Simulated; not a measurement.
The numbers below are computed, except where a source is named.
Species: Mt. Configuration: [Rn] 5f14 6d(up 5, down 2) 7s2 (a chosen configuration; the ground configuration is not known). Code: a radial shooting solver on a logarithmic mesh with Libxc functionals. Model: scalar-relativistic Kohn-Sham, SCAN, spin-polarised, spherical densities, finite nucleus; meta-GGA in the generalised Kohn-Sham scheme; Fermi nuclear charge, rms radius 6.02 fm (estimated from 0.836 A^(1/3) + 0.57 fm).

Unscreened Slater integrals over Kohn-Sham orbitals (cm^-1). They are taken over the spin-up orbitals.

\begin{tabular}{lr}
integral & value \\ \hline
F0(6d,6d) & 101400 \\
F2(6d,6d) & 52728 \\
F4(6d,6d) & 34813 \\
F0(6d,7s) & 83050 \\
G2(6d,7s) & 30205 \\
F0(6d,5f) & 129330 \\
F2(6d,5f) & 36397 \\
F4(6d,5f) & 17787 \\
G1(6d,5f) & 12931 \\
G3(6d,5f) & 11245 \\
G5(6d,5f) & 8959.4 \\
F0(7s,7s) & 73860 \\
F0(7s,5f) & 94813 \\
G3(7s,5f) & 3753.6 \\
F0(5f,5f) & 255590 \\
F2(5f,5f) & 129670 \\
F4(5f,5f) & 86166 \\
F6(5f,5f) & 63912 \\
\end{tabular}

Derived for the open shells (J is the average intra-shell exchange parameter used in DFT+U). 6d: Racah B = F2/49 - 5 F4/441 = 681.4 cm^-1, C = 35 F4/441 = 2763 cm^-1, C/B = 4.05, F4/F2 = 0.660, J = (F2 + F4)/14 = 6253 cm^-1.

Run time: the calculation behind this took 0.36 s on one thread (processor not recorded).
